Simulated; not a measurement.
Charge is removed step by step from the 6s1/2 level of the francium ion Fr+, starting from [Rn]. Calculated with a radial shooting solver on a logarithmic mesh with Libxc functionals: Dirac Kohn-Sham, BLYP, spin-unpolarised, spherical densities, finite nucleus; Fermi nuclear charge, rms radius 5.6951 fm.

| removed (e) | E - E(0) (eV) | eigenvalue (eV) | E minus straight line (eV) |
|---|---|---|---|
| 0 | 0.000 | -33.327 | 0.000 |
| 0.1 | 3.386 | -34.400 | -0.494 |
| 0.2 | 6.880 | -35.481 | -0.881 |
| 0.3 | 10.483 | -36.571 | -1.159 |
| 0.4 | 14.195 | -37.669 | -1.328 |
| 0.5 | 18.017 | -38.774 | -1.386 |
| 0.6 | 21.950 | -39.887 | -1.334 |
| 0.7 | 25.995 | -41.008 | -1.170 |
| 0.8 | 30.152 | -42.135 | -0.893 |
| 0.9 | 34.422 | -43.270 | -0.503 |
| 1 | 38.806 | -44.411 | 0.000 |

Removing the whole electron costs 38.806 eV by Delta-SCF, against 33.327 eV from minus the eigenvalue at the starting occupation. Slater's transition state (half an electron removed) gives 38.774 eV. Integrating minus the eigenvalue over the occupation (Janak's theorem) gives 38.806 eV. The mean slope of the eigenvalue, de/dn, is 11.1 eV per electron.

Cost: 11 timed runs behind this took 0.15 to 0.2 s of wall time each (median 0.19 s), on one thread (processor not recorded).
